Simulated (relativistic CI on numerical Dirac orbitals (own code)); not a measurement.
Method of calculation: Dirac-Coulomb-Breit CI, orbitals from a KLI potential per configuration, model QED (radiative potential, 1s self-energy scaled to tabulated hydrogen-like ionisation energies up to Z = 110 and extrapolated), unscaled Slater integrals (own radial code, finite nucleus).

The strongest absorption lines from the ground level of an ion, among the configurations computed and to levels below about 626 eV (vacuum wavelength in Å, gf): 19.918 (0.017), 20.041 (0.16), 20.463 (0.069), 21.013 (0.0065), 21.549 (8.8), 22.581 (3.7), 22.865 (0.038), 22.983 (0.23).

Which ion is it?
A. Sg L
B. Lv LX
C. Lv LXII
D. Rg LV

B. Lv LX has 57 electrons and the ground level 4s2 4p6 4d10 4f11 4I°_15/2; the strongest line goes to 4s2 4p6 4d9 4f12 4H_13/2. The pattern of lines fixes the number of electrons, and along that sequence the line energies rise steadily with the charge (about as its square where n changes within one kind of shell, about linearly where n is kept but much faster in heavy ions where fine structure, which grows about as Z⁴, sets the gap, and irregularly where shells cross), which fixes Z. Configurations outside the model, such as inner-shell arrays, can give stronger lines. At this charge energies of transitions that change n are usually good to better than 1 %, and those within a shell (Δn = 0) to a few per cent.

LS names give the leading component of a level, which can be under half, so a name can repeat, a term be missing and a line seem to break the LS rules.

The calculation behind this needed 3 s of wall time on one thread (processor not recorded).
